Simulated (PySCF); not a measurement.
# Diatomics of B with the halogens

CCSD(T) with double-zeta basis sets in PySCF, for the lowest determinant that a PBE0 search found; no spin–orbit coupling. De refers to high-spin ground-configuration atoms.

| M | basis | reference, frozen orbitals | state (unpaired electrons) | Re (Å) | ωe (cm⁻¹) | De (eV) |
| --- | --- | --- | --- | --- | --- | --- |
| F | x2c-SVPall | RHF, 2 | singlet (closed shell) | 1.274 | 1408 | 7.56 |
| Cl | def2-SVP | RHF, 6 | singlet (closed shell) | 1.716 | 889 | 5.10 |
| Br | cc-pVDZ/cc-pVDZ-PP | RHF, 5 | singlet (closed shell) | 1.913 | 694 | 4.24 |
| I | x2c-SVPall | RHF, 19 | singlet (closed shell) | 2.136 | 594 | 3.51 |
| At | def2-SVP | RHF, 5 | singlet (closed shell) | 2.243 | 538 | 3.13 |

The shortest bond is that of BF (1.274 Å), the longest that of BAt (2.243 Å). BF is bound most strongly (7.56 eV) and BAt least (3.13 eV).

The rows differ in basis set, which adds steps of its own.

Down a group the atoms grow and get heavier, so bonds lengthen and wavenumbers fall; this series shows no clear exception.

Correlated steps freeze the inner cores (2 to 19 orbitals); shallow outer-core shells are correlated. Correlated levels converge slowly with the basis: in double zeta they bind strong bonds too weakly, by up to about 1 eV, and carry superposition errors of some tenths. Spin–orbit coupling is left out, which matters for elements this heavy, above all for dissociation energies. Where the molecule has an RHF reference, its open-shell atoms are computed with UHF.
